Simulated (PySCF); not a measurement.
Screening by computed properties: pick the candidate that meets the target.

Species are written as SMILES; each is one conformer at its optimised geometry, gas phase, non-relativistic unless stated. Electronic properties by PySCF.

The conformers computed, where there is a choice (atom-mapped SMILES and torsion angles):
- `[CH3:1][O:2][C@@H:3]1[O:4][C@@H:5]([CH3:6])[Si@@H:7]1[S:8][CH3:9]`: C1–O2–C3–O4 -66°, C5–Si7–S8–C9 -46°
- `[CH2:1]=[CH:2][Si:3]1([S:4][CH3:5])[CH2:6][CH2:7][CH2:8]1`: C1–C2–Si3–S4 -105°, C2–Si3–S4–C5 51°
- `[CH:1]#[C:2]/[CH:3]=[CH:4]/[C:5](=[O:6])[C:7](=[CH2:8])[O:9][CH3:10]`: C3–C4–C5–O6 0°, C4–C5–C7–C8 180°, C5–C7–O9–C10 180°
- `[CH3:1]/[CH:2]=[C:3](\[CH3:4])[C:5]([CH3:6])([CH3:7])[SiH3:8]`: C2–C3–C5–C6 -8°
- `[CH3:1]/[CH:2]=[CH:3]\[P@:4]([CH3:5])(=[S:6])[CH2:7][CH2:8][CH3:9]`: C2–C3–P4–C5 176°, C3–P4–C7–C8 -177°, P4–C7–C8–C9 -172°
- `[CH3:1][SiH:2]([CH3:3])[n:4]1[n:5][cH:6][cH:7][c:8]1[C:9]#[N:10]`: C1–Si2–N4–N5 123°

Problem. Wanted: HOMO energy below -6.8 eV (PBE0/pcSseg-1) and smallest rotational constant below 0.6 GHz (GFN2-xTB), at GFN2-xTB geometries. Which candidate meets both?
A. `C1C[Si](SC)(C1)C=C`
B. `C(C)(C)(/C(C)=C/C)[SiH3]`
C. `CO[C@@H]1O[C@@H](C)[Si@@H]1SC`
D. `C#C/C=C/C(=O)C(=C)OC`
E. `C(#N)C#CC#CC`

Solution. D. Computed values:
| species | HOMO energy | smallest rotational constant |
| --- | --- | --- |
| C(#N)C#CC#CC | -7.82 eV | 0.789 GHz |
| C#C/C=C/C(=O)C(=C)OC | -7.13 eV | 0.534 GHz |
| CO[C@@H]1O[C@@H](C)[Si@@H]1SC | -6.87 eV | 0.663 GHz |
| C1C[Si](SC)(C1)C=C | -6.63 eV | 0.858 GHz |
| C(C)(C)(/C(C)=C/C)[SiH3] | -6.50 eV | 1.033 GHz |

Problem. Wanted: HOMO–LUMO gap between 5.9 eV and 6.7 eV (PBE0/pcSseg-1) and dipole moment below 1.9 D (PBE0/pcSseg-1), at GFN2-xTB geometries. Which candidate meets both?
A. `C1CC[Si]1(C=C)SC`
B. `CO[C@@H]1O[C@@H](C)[Si@@H]1SC`
C. `C/C=C\[P@](C)(=S)CCC`
D. `C#C/C=C/C(=O)C(=C)OC`
E. `C[SiH](C)n1nccc1C#N`
F. `C/C=C(\C)C(C)(C)[SiH3]`
G. `CC#CC#CC#N`

Solution. E. Computed values:
```
                      species  HOMO–LUMO gap  dipole moment
         C#C/C=C/C(=O)C(=C)OC        4.58 eV         3.32 D
         C/C=C\[P@](C)(=S)CCC        5.61 eV         4.38 D
                   CC#CC#CC#N        5.72 eV         6.51 D
             C1CC[Si]1(C=C)SC        6.02 eV         2.00 D
          C[SiH](C)n1nccc1C#N        6.43 eV         1.75 D
       C/C=C(\C)C(C)(C)[SiH3]        6.95 eV         0.59 D
CO[C@@H]1O[C@@H](C)[Si@@H]1SC        7.28 eV         1.19 D
```

Run times: 7 timed runs behind this (PBE0/pcSseg-1 NMR shielding; inputs of 10 to 24 atoms) took 19 s to 2.8 min of wall time each (median 46 s), on one thread of various AMD EPYC and Intel Xeon processors (where recorded). Some hosts were shared with other jobs.
